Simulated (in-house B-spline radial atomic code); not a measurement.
The outermost shell (largest non-relativistic mean radius) with and without relativity; Dirac values are averaged over j. Computed with a B-spline radial code for spherical atoms: non-relativistic Hartree-Fock and Dirac-Hartree-Fock, averages of the configuration (point nuclei without relativity, finite nuclei with it).

For ions that NIST doesn't list, the configuration is carried over from the isoelectronic series.

```csv
ion,configuration,outermost shell,radius non-relativistic (bohr),radius Dirac (bohr),radius change (%),level non-relativistic (eV),level Dirac (eV),spin-orbit splitting (eV)
K3+,[Ne] 3s2 3p4,3p,1.3018,1.3004,-0.10428,-62.507,-62.522,0.33555
Zn3+,[Ar] 3d9,3d,0.80648,0.80966,0.39523,-63.245,-62.793,0.43749
Zr3+,[Kr] 4d1,4d,1.8238,1.8429,1.0516,-34.159,-33.691,0.14626
Mo3+,[Kr] 4d3,4d,1.5925,1.6069,0.90638,-39.487,-38.967,0.25673
Rh3+,[Kr] 4d6,?,?,?,?,?,?,?
Te3+,[Kr] 4d10 5s2 5p1,?,?,?,?,?,?,?
Rg3+,[Rn] 5f14 6d6 7s2,7s,2.7245,2.1999,-19.255,-31.974,-41.191,-
```

**Question.** Fill in the row of Rh3+.

**Answer.** outermost shell: 4d; radius non-relativistic (bohr): 1.352; radius Dirac (bohr): 1.3625; radius change (%): 0.77906; level non-relativistic (eV): -47.210; level Dirac (eV): -46.591; spin-orbit splitting (eV): 0.49129.

**Question.** Fill in the row of Te3+.

**Answer.** outermost shell: 5p; radius non-relativistic (bohr): 2.2848; radius Dirac (bohr): 2.2587; radius change (%): -1.1422; level non-relativistic (eV): -35.990; level Dirac (eV): -36.245; spin-orbit splitting (eV): 1.1491.

Time and hardware: 14 timed runs behind this needed 0.03 to 1.9 s of wall time each (median 0.51 s), on one thread (processor not recorded).
